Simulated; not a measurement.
A set of 12 reactions (ligand exchange), with CCSD(T)/CBS values in kJ/mol:

```csv
reaction,ΔE
`CO[SiH](O)S` + `O[SiH2]O` → `CO[SiH](O)O[SiH2]O` + H₂S,-75.7
`S[SiH2][GaH2]` + `B/C=C/O` → `B/C=C\O[SiH2][GaH2]` + H₂S,4.1
`[NH2][Ge][SH]` + `O[SiH3]` → `[NH2][Ge][O][SiH3]` + H₂S,-1.4
`O[SiH]([SiH3])[SeH]` + `C=NCS` → `C=NCS[SiH3]` + `O[SiH2][SeH]`,-58.9
`N=C([SiH3])[SiH2]N` + `N[SiH](F)S` → `N[SiH2]S[SiH](N)F` + `N=C[SiH3]`,-79.0
`FC1([SiH3])O[SiH2]1` + `C[O][SnH]([OH])[Cl]` → `C[O][SnH]([Cl])[O][SiH3]` + `FC1O[SiH2]1`,-118.0
`[F][Hf]([F])([SH])[Cl]` + HI → `[F][Hf]([F])([Cl])[I]` + H₂S,-57.7
`[Cl][Ti]([Cl])([Cl])[Cl]` + H₂S → `[SH][Ti]([Cl])([Cl])[Cl]` + HCl,51.2
`O[SiH2]N[SiH3]` + `[OH][GeH2][OH]` → `O[SiH2][O][GeH2][OH]` + `N[SiH3]`,-52.4
`CCBBO` + `N[SiH3]` → `CCBN[SiH3]` + `BO`,-166.4
`BC([SiH3])=S` + `O[CH2][GeH3]` → `BO[CH2][GeH3]` + `[SiH3]C=S`,-105.5
`O[SiH2]C[TeH]` + PH₃ → `P[TeH]` + `C[SiH2]O`,-55.1
```

Gas-phase electronic energies from the program, PBE0-D4/def2-TZVP geometries. CBS: MP2 limit from def2 TZ/QZ plus the TZ coupled-cluster correction, frozen cores. This one scheme is used for every species. Double bonds are as drawn, so ΔE can hold a change between cis and trans. Functionals use def2-TZVPP. B3LYP here is the variant with VWN-RPA as its local correlation; programs differ in this. def2 core potentials past Kr. For Ga, Ge, Hf, I, Se, Sn, Te, Ti outer-core shells are correlated without core-valence functions, which leaves a few kJ/mol of doubt a bond. Scalar relativity is left out up to krypton. Each species was taken in one conformer, which may not be the lowest. Close contacts that the SMILES don't draw, and that count in the energies: S···B 2.10 Å in `BC([SiH3])=S`.

Problem. Give the mean, mean absolute and largest difference (level minus CCSD(T)/CBS, kJ/mol) for: r2SCAN-D4, PBE0-D4, B3LYP-D4, ωB97X-V, ωB97M-V, B2PLYP, PBE, B3LYP, HF/def2-TZVPP, MP2/def2-TZVPP, SCS-MP2/def2-TZVPP, CCSD/def2-TZVPP, CCSD(T)/def2-TZVPP, MP2/CBS(def2). (Best estimate.)

Solution. The program gave:
```json
{"level": "r2SCAN-D4", "mean": "3.6", "mean absolute": "5.4", "largest": "14.3"}
{"level": "PBE0-D4", "mean": "5.7", "mean absolute": "7.5", "largest": "15.0"}
{"level": "B3LYP-D4", "mean": "-0.1", "mean absolute": "2.7", "largest": "-6.5"}
{"level": "ωB97X-V", "mean": "0.7", "mean absolute": "2.5", "largest": "5.6"}
{"level": "ωB97M-V", "mean": "0.3", "mean absolute": "1.9", "largest": "4.0"}
{"level": "B2PLYP", "mean": "-1.0", "mean absolute": "2.3", "largest": "-7.5"}
{"level": "PBE", "mean": "10.6", "mean absolute": "12.5", "largest": "21.5"}
{"level": "B3LYP", "mean": "1.2", "mean absolute": "5.0", "largest": "-13.8"}
{"level": "HF/def2-TZVPP", "mean": "-9.8", "mean absolute": "12.3", "largest": "-33.7"}
{"level": "MP2/def2-TZVPP", "mean": "-2.2", "mean absolute": "3.5", "largest": "-8.5"}
{"level": "SCS-MP2/def2-TZVPP", "mean": "-4.0", "mean absolute": "4.2", "largest": "-7.3"}
{"level": "CCSD/def2-TZVPP", "mean": "-2.2", "mean absolute": "3.7", "largest": "-9.1"}
{"level": "CCSD(T)/def2-TZVPP", "mean": "-0.8", "mean absolute": "2.3", "largest": "-4.4"}
{"level": "MP2/CBS(def2)", "mean": "-1.4", "mean absolute": "4.3", "largest": "-9.9"}
```

The largest T1 diagnostic in the set is 0.026, for `[SH][Ti]([Cl])([Cl])[Cl]` (customary mark 0.02).

CCSD(T)/CBS is a level of theory with its own doubt, and the functionals carry their triple-zeta basis error, so these figures describe this set and don't rank the functionals.

Wall times of runs on species here (2 to 15 atoms): PBE0-D4/def2-TZVPP single point (43 runs), 0.2 to 8.6 s each on 2 to 4 threads, plus one NVIDIA H100 GPU for 4 of the runs; r2SCAN-D4/def2-TZVPP single point (43 runs), 0.45 to 10 s each on 2 to 4 threads, plus one NVIDIA H100 GPU for 4 of the runs; B97M-V/def2-TZVPP single point (28 runs), 0.55 to 19 s each on 2 to 4 threads, plus one NVIDIA H100 GPU for one of the runs; wB97M-V/def2-TZVPP single point (43 runs), 0.7 to 27 s each on 2 to 4 threads, plus one NVIDIA H100 GPU for 4 of the runs; PBE0-D4/def2-TZVP relaxation (43 runs), 0.6 s to 3 min each on 2 to 4 threads, plus one NVIDIA H100 GPU for 7 of the runs; PBE0-D4/def2-TZVP vibrational analysis (28 runs), 1.5 s to 3.7 min each on 2 to 4 threads, plus one NVIDIA H100 GPU for 2 of the runs. They ran on various AMD EPYC, Arm Neoverse and Intel Xeon processors (where recorded). Some hosts and some GPUs were shared, so the times are rough. The program was a development build.
